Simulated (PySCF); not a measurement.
CH4ClNOSi2, SMILES N1=CO[SiH2][Si@H]1Cl. Heavy atoms are numbered as in [Cl:1][Si@H:2]1[N:3]=[CH:4][O:5][SiH2:6]1. Hydrogens are named by the atom that carries them.

The structure is a stationary point at PBE-D3(BJ)/def2-SVP. The structure was generated by enumeration; whether it is a known compound was not checked.

Level of theory: PBE/def2-TZVP (PySCF).

ESP charges are fitted to the potential on shells at 1.4 to 2.0 van der Waals radii. Atomic charges (e), one atom of each kind:

```csv
atom,ESP fit,Löwdin,meta-Löwdin,IAO
Cl1,-0.12,0.22,-0.27,-0.29
Si2 (SiH),0.29,(withheld),0.62,0.73
N3,-0.51,-0.03,-0.50,-0.58
C4 (CH),0.46,-0.38,0.23,0.22
O5,-0.32,0.12,-0.51,-0.54
Si6 (SiH2),0.14,(withheld),0.49,0.57
H on Si2,0.00,(withheld),-0.07,-0.10
H on C4,0.05,(withheld),0.13,0.16
H on Si6,0.01,-0.02,-0.06,-0.08
```

### Question
Some entries are withheld; supply them. (An estimate is asked for; the answer gives what the named calculation found.)

### Answer

- Si2 (SiH), Löwdin: -0.17
- Si6 (SiH2), Löwdin: 0.16
- H on Si2, Löwdin: -0.02
- H on C4, Löwdin: 0.13

Computed Mayer and Wiberg (Löwdin basis) orders of the bonds:
```tsv
bond	Mayer	Wiberg
Cl1–Si2	1.16	1.82
Si2–N3	1.14	1.31
N3–C4	1.84	2.27
C4–O5	1.18	1.74
Si2–Si6	0.91	1.03
O5–Si6	0.98	1.28
```
